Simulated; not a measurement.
Reactions of FGaH$_{2}$O (`[OH][GaH][F]`).

Isolated molecules relaxed with PBE0-D4/def2-TZVP; ΔE leaves out vibrations. CBS: MP2 limit from def2 TZ/QZ plus the TZ coupled-cluster correction, frozen cores. This one scheme is used for every species, atoms too. Functionals use def2-TZVPP. B3LYP here is the variant with VWN-RPA as its local correlation; programs differ in this. No spin–orbit coupling; open shells (•) take unrestricted orbitals. For Br, Ga outer-core shells are correlated without core-valence functions, so the limit isn't a true one: a few kJ/mol of doubt a bond, and 10 to 20 or more in all where bonds break to atoms. Scalar relativity is left out up to krypton. Each species was taken in one conformer, which may not be the lowest.

```
                                                                             reaction  B2PLYP (kJ/mol)  r2SCAN-D4 (kJ/mol)  B3LYP-D4 (kJ/mol)  ωB97M-V (kJ/mol)  CCSD(T)/CBS(def2) (kJ/mol)
                               `[OH][GaH][F]` + `BC#C` → `[BH2][Ga]([OH])[F]` + `C#C`               61                  66                 61                57                          51
                                         `[OH][GaH][F]` + H₂O → `[OH][GaH][OH]` + H–F               28                  29                 28                28                          22
                                              `[OH][GaH][F]` + H₂ → `[F][GaH2]` + H₂O               44                  46                 40                38                          42
`[OH][GaH][F]` + `CC(C)[O][Al]([CH3])[F]` → `CC(C)[O][GaH][F]` + `[CH3][Al]([OH])[F]`               -7                  -9                 -9                -8                         -10
                        `[OH][GaH][F]` + `BCN[SiH3]` → `[BH2][GaH][OH]` + `FCN[SiH3]`              157                 155                151               155                         154
                                          `[OH][GaH][F]` + HBr → `[F][GaH][Br]` + H₂O              -66                 -69                -69               -70                         -71
                     `[OH][GaH][F]` + `O[SiH](Cl)CF` → `[F][GaH][Cl]` + `O[SiH](O)CF`              -61                 -60                -61               -62                         -59
                                         `[OH][GaH][F]` + HCl → `[OH][GaH][Cl]` + H–F              -32                 -35                -35               -36                         -41
                                            `[OH][GaH][F]` + H• → `[OH][Ga][F]`• + H₂             -112                -116               -123              -108                         -99
                                   `[OH][GaH][F]` + `[SiH3]`• → `[OH][Ga][F]`• + SiH₄              -57                 -51                -61               -60                         -46
```

Largest T1 diagnostic: 0.018, for `[OH][Ga][F]`•.

Wall-clock times of runs on species here (2 to 17 atoms): PBE0-D4/def2-TZVPP single point (25 runs), 0.05 to 31 s each on 2 to 4 threads, plus one NVIDIA H100 GPU for 2 of the runs; B3LYP-D4/def2-TZVPP single point (25 runs), 0.1 to 16 s each on 2 to 4 threads, plus one NVIDIA H100 GPU for 2 of the runs; B97M-V/def2-TZVPP single point (22 runs), 0.15 to 18 s each on 2 to 4 threads, plus one NVIDIA H100 GPU for one of the runs; wB97M-V/def2-TZVPP single point (25 runs), 0.15 to 22 s each on 2 to 4 threads, plus one NVIDIA H100 GPU for 2 of the runs; CCSD(T)/def2-TZVPP single point (25 runs), 0.1 s to 2.2 min each on 2 to 4 threads, plus one NVIDIA H100 GPU for 2 of the runs; PBE0-D4/def2-TZVP vibrational analysis (20 runs), 0.15 s to 2.4 min each on 2 to 4 threads. They ran on various AMD EPYC, Arm Neoverse and Intel Xeon processors (where recorded). Some hosts and some GPUs were shared, so the times are rough. The program was a development build.
